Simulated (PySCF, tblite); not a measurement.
Isomers of C3H11NOSi3. Computed values, GFN2-xTB/tblite, gas phase, harmonic and unscaled. Against measured fundamentals such values can be off by several per cent, at times by over 20. Modes of hydrogen on silicon can be 10 to 20 % off. One conformer each.

Electronic energies: PBE0/pcSseg-1 single points on the GFN2-xTB geometries (PySCF, gas phase).

```json
{"SMILES": "CN[Si@@H]1C(=O)[SiH2][C@@H]1[SiH3]", "electronic energy, lowest = 0 (kcal/mol)": "49.1"}
{"SMILES": "N#CC[SiH2]C[SiH2]O[SiH3]", "electronic energy, lowest = 0 (kcal/mol)": "0.0"}
{"SMILES": "NC[C@@H]1[SiH2][SiH2][SiH2]C1=O", "electronic energy, lowest = 0 (kcal/mol)": "52.0"}
```

**Question.** How do GFN2-xTB zero-point energies change the relative energies?

**Answer.** 
| SMILES | ZPE (kcal/mol) | of it from modes above 1550 cm⁻¹ | electronic (kcal/mol) | with ZPE, lowest = 0 (kcal/mol) | lowest mode (cm⁻¹) | rings |
| --- | --- | --- | --- | --- | --- | --- |
| N#CC[SiH2]C[SiH2]O[SiH3] | 77.2 | 43.0 | 0.0 | 0.0 | 3i | 0 |
| CN[Si@@H]1C(=O)[SiH2][C@@H]1[SiH3] | 79.4 | 43.5 | 49.1 | 51.3 | 27 | 1 |
| NC[C@@H]1[SiH2][SiH2][SiH2]C1=O | 81.2 | 45.7 | 52.0 | 56.1 | 57 | 1 |

The zero-point energies span 4.0 kcal/mol, from `N#CC[SiH2]C[SiH2]O[SiH3]` to `NC[C@@H]1[SiH2][SiH2][SiH2]C1=O`. Slightly imaginary modes are left out of the zero-point energy: `N#CC[SiH2]C[SiH2]O[SiH3]` 3.1i cm⁻¹. The order is unchanged.

**Question.** And how do the electronic energies of GFN2-xTB itself compare?

**Answer.** `N#CC[SiH2]C[SiH2]O[SiH3]` 0.0; `CN[Si@@H]1C(=O)[SiH2][C@@H]1[SiH3]` 80.0; `NC[C@@H]1[SiH2][SiH2][SiH2]C1=O` 82.6 kcal/mol, lowest = 0. Against the energies above, taken from the same isomer `N#CC[SiH2]C[SiH2]O[SiH3]`, the largest difference is 30.9 kcal/mol.

Wall times with 19 atoms in the input: PBE0/pcSseg-1 NMR shielding in PySCF (3 runs), 39 s to 2.2 min each. They ran on one thread of various AMD EPYC, Arm Neoverse and Intel Xeon processors. The times give a sense of scale. The hosts were shared with other jobs, which can slow a run.
